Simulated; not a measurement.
Reactions of GaH$_{6}$NSi, SMILES `N[SiH2][GaH2]`.

Gas-phase electronic energies from the program, PBE0-D4/def2-TZVP geometries. CCSD(T)/CBS is the MP2 limit (def2-TZVPP, def2-QZVPP) plus CCSD(T) − MP2 in def2-TZVPP, frozen cores. This one scheme is used for every species, atoms too. DFT in def2-TZVPP. Open shells (•) are unrestricted, without spin–orbit coupling. Spin–orbit coupling would lower the free atoms: a little for Si; clearly for Ga. Elements past krypton have def2 core potentials. Bonds to Ga, In are less sure, by a few kJ/mol each and by 10 to 20 or more in all where they break to atoms, as the def2 sets lack core-valence functions. Scalar relativity is left out up to krypton. One conformer a species, not always the lowest. Close contacts that the SMILES don't draw, and that count in the energies: In···N 2.39 Å in `N[SiH2][NH][InH2]`; Ga···O 2.20 Å in `O[Si](O)(O)[O][GaH2]`.

| reaction | r2SCAN-D4 (kJ/mol) | B2PLYP (kJ/mol) | PBE-D4 (kJ/mol) | ωB97X-V (kJ/mol) | CCSD(T)/CBS(def2) (kJ/mol) |
| --- | --- | --- | --- | --- | --- |
| `N[SiH2][GaH2]` + `C[NH][InH2]` → `N[SiH2][NH][InH2]` + `[CH3][GaH2]` | -160 | -157 | -137 | -158 | -172 |
| `N[SiH2][GaH2]` + PH₃ → `P[SiH2][GaH2]` + NH₃ | 8 | 17 | 0 | 15 | 11 |
| `N[SiH2][GaH2]` + `BN=C=N` → `N=C=N[SiH2][GaH2]` + `BN` | -60 | -63 | -59 | -63 | -64 |
| `N[SiH2][GaH2]` + `C=CO[Si](O)(O)O` → `O[Si](O)(O)[O][GaH2]` + `C=C[SiH2]N` | -155 | -159 | -135 | -155 | -165 |
| `N[SiH2][GaH2]` + `CS[SiH2]BCl` → `CS[SiH2][SiH2]N` + `Cl[BH][GaH2]` | 4 | 7 | 4 | 5 | 4 |
| `N[SiH2][GaH2]` + `OCO` → `N[SiH2]OCO` + `[GaH3]` | -92 | -97 | -73 | -96 | -93 |
| `N[SiH2][GaH2]` + BH₃ → `[BH2][GaH2]` + `N[SiH3]` | 15 | 17 | 18 | 17 | 16 |
| `N[SiH2][GaH2]` → Ga• + 6 H• + N• + Si• | 2525 | 2497 | 2522 | 2559 | 2542 |
| `N[SiH2][GaH2]` + `N[SiH](O)O` → `N[SiH2]O[SiH](N)O` + `[GaH3]` | -120 | -121 | -101 | -123 | -120 |
| `N[SiH2][GaH2]` + `NCF` → `[NH2][GaH2]` + `N[SiH2]CF` | -56 | -61 | -43 | -55 | -64 |

Largest T1 diagnostic: 0.017, for `BN=C=N`.

Wall times of runs on species here (4 to 14 atoms): PBE0-D4/def2-TZVPP single point (27 runs), 0.45 to 14 s each on 2 to 4 threads, plus one NVIDIA H100 GPU for 4 of the runs; PBE0-D4/def2-TZVP vibrational analysis (21 runs), 3.5 s to 5.3 min each on 2 to 4 threads, plus one NVIDIA H100 GPU for 2 of the runs. They ran on various AMD EPYC and Arm Neoverse processors (where recorded). Some hosts and some GPUs were shared with other jobs. The program was a development build.
